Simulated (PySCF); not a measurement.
Someone meant to run CASSCF(10,9)/STO-3G (PySCF) on C3H9InO2 (SMILES CC[O][InH][O]C), singlet, geometry from GFN2-xTB (such geometries of metal compounds can be far from the true shape) (all electrons, no relativity).

Input for PySCF:
```python
from pyscf import gto, scf, mcscf
import numpy

mol = gto.Mole()
mol.atom = '''
    In   -0.41889830    0.09768613   -0.07109893
    H    -2.00544511   -0.59577320   -0.09315083
    O    -0.05191375    1.31186902   -1.60532422
    C    -1.07173897    1.57484818   -2.53075847
    H    -1.29822916    2.64636099   -2.52935256
    H    -0.73762039    1.28130796   -3.53150363
    H    -2.00188447    1.02875026   -2.30802816
    O     1.02766537    0.07344011    1.30175492
    C     1.30296412   -1.02825019    2.11857874
    C     1.61221571   -2.29217273    1.32472693
    H     2.18345945   -0.74518580    2.71114777
    H     0.47637264   -1.22504399    2.81690968
    H     2.41845311   -2.09278912    0.61997153
    H     1.90358128   -3.10189960    1.99003325
    H     0.72067143   -2.59137218    0.76109173
'''
mol.basis = 'sto-3g'
mol.verbose = 3
mol.build()

mf = scf.RHF(mol)
mf.kernel()
mc = mcscf.CASSCF(mf, 62, 10)
mc.fix_spin_(ss=0.0)
mc.kernel()
occ = numpy.linalg.eigvalsh(mc.fcisolver.make_rdm1(mc.ci, mc.ncas, mc.nelecas))[::-1]
ss = mc.fcisolver.spin_square(mc.ci, mc.ncas, mc.nelecas)[0]
print('natural occupations', occ.round(4), ' <S^2>', round(ss, 4))
```

It wrote (shortened):

```
converged SCF energy = -5948.03914792494
Traceback (most recent call last):
  File "input.py", line 30, in <module>
  File "site-packages/pyscf/mcscf/mc1step.py", line 870, in kernel
  File "site-packages/pyscf/mcscf/casci.py", line 878, in check_sanity
AssertionError
```

Problem. Why isn't this the intended calculation, and what should change?

Solution. The active space reaches past the basis. The run stops with an error: `AssertionError`. Mend: 9 orbitals.
```diff
 mf.kernel()
-mc = mcscf.CASSCF(mf, 62, 10)
+mc = mcscf.CASSCF(mf, 9, 10)
 mc.fix_spin_(ss=0.0)
```
The mended run converges to -5948.10848 Eh.
